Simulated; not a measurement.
## Sr$_{2}$S$_{2}$O: relaxation

Launch command:

```bash
dft run input.yaml --threads 2 --pin off --max-ram 2560MiB --backend cpu --events-out ev --progress --plain --runs-dir out
```

The input file (plane waves):

```yaml
crystal:
  lattice:
    - [0.0, 0.0, 5.763791]
    - [6.598343, 0.0, 0.0]
    - [3.299171, 5.766195, -2.881896]
  atoms:
    - { symbol: S, position: [0.84922, 0.29914, 0.69844] }
    - { symbol: S, position: [0.15078, 0.70086, 0.30156] }
    - { symbol: S, position: [0.65078, 0.99758, 0.30156] }
    - { symbol: S, position: [0.34922, 0.00242, 0.69844] }
    - { symbol: Sr, position: [0.59013, 0.58214, 0.18026] }
    - { symbol: Sr, position: [0.40987, 0.41786, 0.81974] }
    - { symbol: Sr, position: [0.90987, 0.7624, 0.81974] }
    - { symbol: Sr, position: [0.09013, 0.2376, 0.18026] }
    - { symbol: O, position: [0.25, 0.5, 0.0] }
    - { symbol: O, position: [0.75, 0.5, 0.0] }
  symmetry: { tolerance: 0.0003 }
kpoints:
  mp_grid: { grid: [4, 4, 4], shift: [0, 0, 0] }
magnetization:
  spin_polarized: false
scf:
  occupations: { method: fermi_dirac }
  lower_state_search: "off"
hamiltonian:
  pseudopotentials: { kind: paw }
  xc: pbe
basis:
  ecutwfc: 420
  fft_grid_basis: typed
relax:
  max_steps: 60
  f_tol: 0.03
output:
  forces: true
  stress: true
  eigenvalues: true
  bader: true
  populations: true
  elf: true
  write_potential: true
  volumetric_format: npy
  dos:
    e_range: [-12, 8]
    de: 0.05
    projected: { site_lists: { O: [O], S: [S], Sr: [Sr] } }
  write_density: true
checkpoint:
  read: saved_state
```

The saved state is a converged single point of the same cell.

Output (shortened):

```
SCF iter   1: F=—  HF=-18927.096874 eV  Δρ=5.05e-4  dr2=1.75e-4
SCF iter   2: F=—  HF=-18927.097559 eV  Δρ=2.48e-4  dr2=4.83e-5
SCF iter   3: F=—  HF=-18927.097716 eV  Δρ=3.45e-5  dr2=5.54e-6
SCF iter   4: F=—  HF=-18927.097718 eV  Δρ=1.37e-5  dr2=9.63e-7
SCF iter   5: F=-18927.097718 eV  HF=-18927.097718 eV  Δρ=3.80e-6  dr2=8.58e-8
SCF iter   6: F=-18927.097718 eV  HF=-18927.097718 eV  Δρ=1.31e-6  dr2=9.06e-9
relax step   1: F+E_penalty+E_count = -18927.097718 eV  Δ(F+E_penalty+E_count) = +0.000e0 eV  max|allowed force component| = 3.975e0 eV/Å  Δτ_max = 0.0000 Å  (6 SCF iters, accepted)
relax step   2: F+E_penalty+E_count = -18929.655393 eV  Δ(F+E_penalty+E_count) = -2.558e0 eV  max|allowed force component| = 1.154e0 eV/Å  Δτ_max = 0.1953 Å  (7 SCF iters, dr2 threshold 1.00e-4 eV, accepted)
relax step   3: F+E_penalty+E_count = -18930.001516 eV  Δ(F+E_penalty+E_count) = -3.461e-1 eV  max|allowed force component| = 1.850e-1 eV/Å  Δτ_max = 0.1384 Å  (7 SCF iters, dr2 threshold 8.32e-5 eV, accepted)
relax step   4: F+E_penalty+E_count = -18930.021611 eV  Δ(F+E_penalty+E_count) = -2.010e-2 eV  max|allowed force component| = 8.284e-2 eV/Å  Δτ_max = 0.0367 Å  (6 SCF iters, dr2 threshold 2.14e-6 eV, accepted)
relax step   5: F+E_penalty+E_count = -18930.030679 eV  Δ(F+E_penalty+E_count) = -9.067e-3 eV  max|allowed force component| = 2.703e-2 eV/Å  Δτ_max = 0.0461 Å  (8 SCF iters, accepted)
SCF 5 converged in 8 iterations: F = -18930.030679 eV  dr2 = 1.67e-8
SCF converged after 8 iterations
Free energy (F): -18930.030679 eV
Harris-Foulkes:  -18930.030679 eV  (|F-HF|=3.08e-9)
Internal energy: -18929.614813 eV  (E = F + TS)
E sigma→0 (E₀):  -18929.822746 eV
Entropy (-TS):   -0.415865 eV (-41.587 meV/atom)
Fermi energy:    5.976231 eV
--- Per-component energies (eV) ---
  E_band       = -342.021767
  E_kinetic    = 1767.929314
  E_local      = -3965.315445  (includes V_loc(G=0)·N_el)
  E_nonlocal   = 1020.174474
  E_hartree    = 1139.932272
  E_xc         = -1233.830978
  E_vxc        = -1192.056489  (∫ρ·V_xc dr)
  E_paw        = -13495.015300  (= ΣΔE_a)
  E_vpaw       = -252.622436  (= ΣTr[D̂ρ^β])
  E_aug_tail   = 0.004779  (compensation charges beyond the density's cutoff)
  E_ewald      = -4163.493929
  E_smearing   = -0.415865  (= −TS)
  Σ components = -18930.030679   (vs F -18930.030679, Δ=0.00e0)
--- Forces (eV/Å), atoms counted from 1 ---
  atom   1  S      0.004349    -0.003730     0.000000
  atom   2  S     -0.004349     0.003730    -0.000000
  atom   3  S      0.004349     0.003730    -0.000000
  atom   4  S     -0.004349    -0.003730     0.000000
  atom   5  Sr     0.027033     0.014280    -0.000000
  atom   6  Sr    -0.027033    -0.014280     0.000000
  atom   7  Sr     0.027033    -0.014280     0.000000
  atom   8  Sr    -0.027033     0.014280    -0.000000
  atom   9  O      0.000000    -0.000000     0.000000
  atom  10  O     -0.000000     0.000000     0.000000
  max |Σ_I F_I| component: 4.12e-18 eV/Å
--- Stress (GPa, compression-positive) ---
        3.905924      -0.000000       0.000000
       -0.000000       6.863561      -0.000000
        0.000000      -0.000000       5.938505
  P = ⅓ Tr σ = 5.5693 GPa (55.693 kbar)
--- Relaxed structure (5 steps of the walk, 5 accepted, 0 SCFs on fresh bases) ---
  F+E_penalty+E_count = -18930.030679 eV   max|allowed force component| = 2.703e-2 eV/Å
  atoms:
    - { symbol: S, position: [0.857910, 0.298621, 0.715821] }
    - { symbol: S, position: [0.142090, 0.701379, 0.284179] }
    - { symbol: S, position: [0.642090, 1.014441, 0.284179] }
    - { symbol: S, position: [0.357910, -0.014441, 0.715821] }
    - { symbol: Sr, position: [0.607658, 0.604671, 0.215317] }
    - { symbol: Sr, position: [0.392342, 0.395329, 0.784683] }
    - { symbol: Sr, position: [0.892342, 0.819988, 0.784683] }
    - { symbol: Sr, position: [0.107658, 0.180012, 0.215317] }
    - { symbol: O, position: [0.250000, 0.500000, -9.025e-20] }
    - { symbol: O, position: [0.75, 0.5, -9.024e-20] }
--- Löwdin populations: 10 sites ---
  site symbol       q [e]
     0      S      6.8377
     1      S      6.8377
     2      S      6.8377
     3      S      6.8377
     4     Sr      8.3655
     5     Sr      8.3655
     6     Sr      8.3655
     7     Sr      8.3655
     8      O      7.0776
     9      O      7.0776
  spilling = 0.013577 (of n_electrons = 76.000000)
--- Bader charges: 10 sites ---
  site symbol  charge [e]  shift [e]
     0      S     -0.9324     0.0000
     1      S     -0.9324     0.0000
     2      S     -0.9324     0.0000
     3      S     -0.9324     0.0000
     4     Sr      1.4858     0.0002
     5     Sr      1.4858     0.0002
     6     Sr      1.4858     0.0002
     7     Sr      1.4858     0.0002
     8      O     -1.1067     0.0004
     9      O     -1.1067     0.0004
  estimated error of the sums over rays = 3.4e-4 e
```

Before:

Symmetry: Ibam, No. 72, orthorhombic system. The conventional cell has a = 6.598 Å, b = 11.532 Å, c = 5.764 Å, α = 90.00°, β = 90.00°, γ = 90.00°. Around S on site j lie 5 Sr at 2.99 to 3.22 Å and 2 O at 3.24 Å. Sr on site j has 2 O at 2.11 Å as nearest neighbours. O on site b is surrounded by 4 Sr at 2.11 Å.

The relaxed structure.

Symmetry: Ibam, No. 72, orthorhombic system. The conventional cell has a = 6.598 Å, b = 11.532 Å, c = 5.764 Å, α = 90.00°, β = 90.00°, γ = 90.00°. Around S on site j lie 5 Sr at 2.91 to 3.04 Å and 2 O at 3.15 Å. Sr on site j has 2 O at 2.36 Å as nearest neighbours. O on site b has 4 Sr at 2.36 Å as nearest neighbours.

| Property | Result |
| --- | --- |
| Free energy lowered by | 293.3 meV/atom |
| Final pressure | 5.57 GPa |
| SCF cycles on the path | 5 |

Caveats: the SCF threshold is loose for a stress; the k mesh is coarse if the cell is a metal.

The run took 48 s of wall time on 2 CPU thread(s) of a shared host, from a saved density.
